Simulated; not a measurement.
Program: an electronic-structure code. Geometries: PBE0-D4/def2-TZVP. ΔE: electronic, gas phase. CBS: MP2 limit from def2 TZ/QZ plus the TZ coupled-cluster correction, frozen cores. This one scheme is used for every species. Functionals use def2-TZVPP. HSE06 is defined as in plane-wave codes. Each species was taken in one conformer, which may not be the lowest.

`N[C@H]1O[Si@@H]1[SiH3]` + H₂ → `[SiH3][SiH]1CO1` + NH₃  (hydrogenolysis of a C–N bond)

Problem. Is it downhill or uphill in electronic energy at CCSD(T)/CBS, and by how much? (Best estimate.)

Solution. Computed: Downhill: ΔE = -63.7 kJ/mol.

Problem. What do these levels give: PBE0-D4, HSE06, LC-ωPBE, MP2/def2-QZVPP, SCS-MP2/def2-QZVPP, MP2/CBS(def2)? (Best estimate.)

Solution. Computed: PBE0-D4 -59.4, HSE06 -63.2, LC-ωPBE -64.5, MP2/def2-QZVPP -60.7, SCS-MP2/def2-QZVPP -64.3, MP2/CBS(def2) -60.6 kJ/mol.

Largest T1 diagnostic among the species: 0.015.

From BLYP to BHLYP (50 % exact exchange), in def2-TZVPP and without D4, ΔE moves by −9.0 kJ/mol. At CCSD(T), def2-SVP lies +11.6 kJ/mol from the extrapolated value and def2-TZVPP +0.3 kJ/mol.

Wall-clock times of runs on species here (2 to 12 atoms): CCSD(T)/def2-SVP single point (4 runs), 0.1 to 6 s each; PBE0-D4/def2-TZVP vibrational analysis (4 runs), 0.15 s to 3.1 min each. They ran on 2 to 4 threads of AMD EPYC 7R13 or Arm Neoverse V1 (where recorded). Some hosts were shared, so the times are rough. The program was a development build.
